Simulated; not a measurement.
Consider the formal exchange of groups at the Si–H bond: `B[SiH2][GeH3]` + `NC=O` → `B[SiH]([GeH3])C=O` + NH₃.

Calculated with an electronic-structure code (gas phase, PBE0-D4/def2-TZVP geometries, no zero-point term in ΔE). CCSD(T)/CBS adds triple-zeta CCSD(T) − MP2 to the extrapolated MP2 energy (def2 sets, frozen cores). This one scheme is used for every species. Functionals use def2-TZVPP. B3LYP here is the variant with VWN-RPA as its local correlation; programs differ in this. For Ge outer-core shells are correlated without core-valence functions, which leaves a few kJ/mol of doubt a bond. Scalar relativity is left out up to krypton. One conformer a species, not always the lowest.

`B[SiH2][GeH3]`:

```xyz
10

B    -1.627   -0.516    0.845
Si   -0.656   -0.063   -0.826
Ge    1.551    0.392   -0.001
H    -1.629   -1.634    1.269
H    -2.126    0.340    1.515
H    -1.122    1.167   -1.523
H    -0.533   -1.169   -1.814
H     2.132   -0.840    0.715
H     1.532    1.566    0.992
H     2.478    0.758   -1.173
```

`NC=O`:

Cartesian coordinates in Å:
```
N 0.380 -0.533 0.223
C -0.363 0.509 -0.208
O -1.038 1.216 0.499
H 0.390 -0.759 1.204
H 0.921 -1.086 -0.415
H -0.291 0.653 -1.303
```

`B[SiH]([GeH3])C=O`:

Z-matrix (Å, degrees):
```
Si
Ge 1 2.406
C 1 1.926 2 103.7
B 1 1.979 2 100.1 3 -117.0
H 1 1.485 2 109.4 3 117.5
H 2 1.537 1 109.5 3 47.8
H 2 1.536 1 111.2 3 168.0
H 2 1.537 1 109.1 3 -71.6
O 3 1.202 1 123.9 2 114.3
H 3 1.118 1 116.3 2 -65.4
H 4 1.194 1 121.7 2 -95.0
H 4 1.196 1 119.8 2 79.5
```

NH₃:

Z-matrix (Å, degrees):
```
N
H 1 1.013
H 1 1.013 2 107.1
H 1 1.013 2 107.1 3 -114.5
```

```json
{"level": "PBE-D4", "ΔE (kJ/mol)": "59.5", "difference from CCSD(T)/CBS": "7.6"}
{"level": "r2SCAN-D4", "ΔE (kJ/mol)": "64.3", "difference from CCSD(T)/CBS": "12.4"}
{"level": "PBE0-D4", "ΔE (kJ/mol)": "65.3", "difference from CCSD(T)/CBS": "13.4"}
{"level": "B3LYP-D4", "ΔE (kJ/mol)": "61.4", "difference from CCSD(T)/CBS": "9.5"}
{"level": "ωB97X-V", "ΔE (kJ/mol)": "66.1", "difference from CCSD(T)/CBS": "14.2"}
{"level": "ωB97M-V", "ΔE (kJ/mol)": "61.3", "difference from CCSD(T)/CBS": "9.4"}
{"level": "B2PLYP", "ΔE (kJ/mol)": "63.6", "difference from CCSD(T)/CBS": "11.7"}
{"level": "PBE", "ΔE (kJ/mol)": "62.9", "difference from CCSD(T)/CBS": "11.0"}
{"level": "r2SCAN", "ΔE (kJ/mol)": "65.5", "difference from CCSD(T)/CBS": "13.6"}
{"level": "PBE0", "ΔE (kJ/mol)": "68.6", "difference from CCSD(T)/CBS": "16.7"}
{"level": "B3LYP", "ΔE (kJ/mol)": "66.9", "difference from CCSD(T)/CBS": "15.0"}
{"level": "HF/def2-TZVPP", "ΔE (kJ/mol)": "77.1", "difference from CCSD(T)/CBS": "25.2"}
{"level": "MP2/def2-TZVPP", "ΔE (kJ/mol)": "58.1", "difference from CCSD(T)/CBS": "6.2"}
{"level": "SCS-MP2/def2-TZVPP", "ΔE (kJ/mol)": "57.7", "difference from CCSD(T)/CBS": "5.8"}
{"level": "CCSD/def2-TZVPP", "ΔE (kJ/mol)": "57.4", "difference from CCSD(T)/CBS": "5.5"}
{"level": "CCSD(T)/def2-TZVPP", "ΔE (kJ/mol)": "54.8", "difference from CCSD(T)/CBS": "2.9"}
{"level": "HF/def2-QZVPP", "ΔE (kJ/mol)": "76.4", "difference from CCSD(T)/CBS": "24.5"}
{"level": "MP2/def2-QZVPP", "ΔE (kJ/mol)": "56.2", "difference from CCSD(T)/CBS": "4.3"}
{"level": "SCS-MP2/def2-QZVPP", "ΔE (kJ/mol)": "55.9", "difference from CCSD(T)/CBS": "4.0"}
{"level": "HF/CBS(def2)", "ΔE (kJ/mol)": "76.3", "difference from CCSD(T)/CBS": "24.4"}
{"level": "MP2/CBS(def2)", "ΔE (kJ/mol)": "55.2", "difference from CCSD(T)/CBS": "3.3"}
{"level": "CCSD/CBS(def2)", "ΔE (kJ/mol)": "54.5", "difference from CCSD(T)/CBS": "2.6"}
{"level": "CCSD(T)/CBS", "ΔE (kJ/mol)": "51.9", "difference from CCSD(T)/CBS": "0"}
```

Largest T1 diagnostic among the species: 0.016.

From PBE to PBE0 (25 % exact exchange), in def2-TZVPP and without D4, ΔE moves by +5.7 kJ/mol. In def2-TZVPP, CCSD(T) changes the Hartree–Fock value by −22.3 kJ/mol (the triples alone add −2.6 kJ/mol) and MP2 changes it by −19.0 kJ/mol.

CCSD(T)/CBS has its own doubt, a few kJ/mol and more with outer-core shells, so smaller differences from it don't rank the levels.

Wall times of runs on species here (4 to 12 atoms): B97M-V/def2-TZVPP single point (3 runs), 0.85 to 15 s each; PBE-D4/def2-TZVPP single point (4 runs), 0.35 to 8 s each; r2SCAN-D4/def2-TZVPP single point (4 runs), 0.55 to 6.5 s each; wB97M-V/def2-TZVPP single point (4 runs), 0.9 to 17 s each; PBE0-D4/def2-TZVP relaxation (4 runs), 1.9 s to 1.8 min each; CCSD(T)/def2-TZVPP single point (4 runs), 1.6 s to 5.6 min each. They ran on 2 to 4 threads of various AMD EPYC and Arm Neoverse processors. The hosts were shared with other jobs. The program was a development build.
